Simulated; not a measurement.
Results of a calculation; reference values are marked as such.
Task: The radium ion Ra1.75+, 86.25 electrons, occupied as [Rn] 7s0.25 (fractional occupations, a model configuration). Level of theory: Dirac Kohn-Sham, PBE, spin-unpolarised, spherical densities, point nucleus (a radial shooting solver on a logarithmic mesh with Libxc functionals).

Spin-orbit splittings of the eigenvalues, e(l+1/2) - e(l-1/2), with zeta = 2 splitting/(2l+1) and mean radii in bohr:

shell  occ.  splitting (eV)  zeta (eV)  <r> j=l-1/2  <r> j=l+1/2
2p        6            3077       2051      0.04921      0.05890
3p        6           700.4      466.9       0.1480       0.1655
3d       10           145.2      58.06       0.1431       0.1484
4p        6           178.3      118.9       0.3429       0.3786
4d       10           33.10      13.24       0.3779       0.3888
4f       14           8.229      2.351       0.3850       0.3907
5p        6           39.10      26.06       0.7681       0.8494
5d       10               ?          ?       0.9790        1.010
6p        6           5.743      3.829        1.901        2.139

Estimate the 5d splitting.

Result: 5.549 eV (zeta = 2.220 eV).

Cost: the run behind this took 0.26 s on one thread (processor not recorded).
